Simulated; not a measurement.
## Match the barriers

Saddle point of CH5BrOSi, closed shell (CH₅BrOSi ([CH3][O][SiH2][Br]) → CH₄OSi ([CH2]1[O][SiH2]1) + HBr; bonds formed: Si1–C4, Br2–H5; bonds broken: Si1–Br2, C4–H5), PBE0-D4/def2-TZVP structure:

Si1  (-0.196, 0.798, 0.525)
Br2  (0.484, 1.004, -2.276)
O3  (-0.337, -0.511, 1.524)
C4  (0.032, -1.060, 0.224)
H5  (0.259, -0.088, -1.008)
H6  (-1.477, 1.433, 0.191)
H7  (0.975, 1.639, 0.803)
H8  (1.012, -1.536, 0.228)
H9  (-0.750, -1.680, -0.211)
(Å)

Program: an electronic-structure code. Basis: def2-TZVPP, with def2-QZVPP for the basis limit. Cores are frozen in the correlated methods. Filled d shells of the heavier atoms are correlated. The def2 sets are not built for correlating such inner shells, so the correlated values are less sure here. B3LYP uses VWN-RPA correlation. Extrapolation: Hartree–Fock as exp(−7.88 √X), correlation as X^−2.97. Four methods, as single points on the PBE0-D4 structures, gave these electronic barriers from the start structure: 2.936, 3.354, 3.687, 4.193 eV.

(1) The methods were, in alphabetical order, B3LYP-D4, BHLYP-D4, HF, PBE-D4. Which gave which? (A judgement: the text doesn't fix the answer.)

The T1 diagnostic stays at or below 0.012.

Answers

(1) The calculation gives: PBE-D4 2.936; B3LYP-D4 3.354; BHLYP-D4 3.687; HF 4.193 eV. For comparison, CCSD(T) at an estimated basis limit (MP2 extrapolated from triple and quadruple zeta, plus CCSD(T) − MP2 in triple zeta) gives 3.437 eV.

Labels in which every atom is bracketed show which atoms are joined, not bond orders.

For scale, one of the runs: CCSD(T)/def2-TZVPP, 222 basis functions, launched by `dft run in.yaml --threads 4 --pin off --events-out ev --progress --plain --max-ram 9574MiB`. Time: 2.2 min of wall clock on 4 CPU threads of an Arm Neoverse V1; the host was shared. Peak host memory: 3.5 GiB.
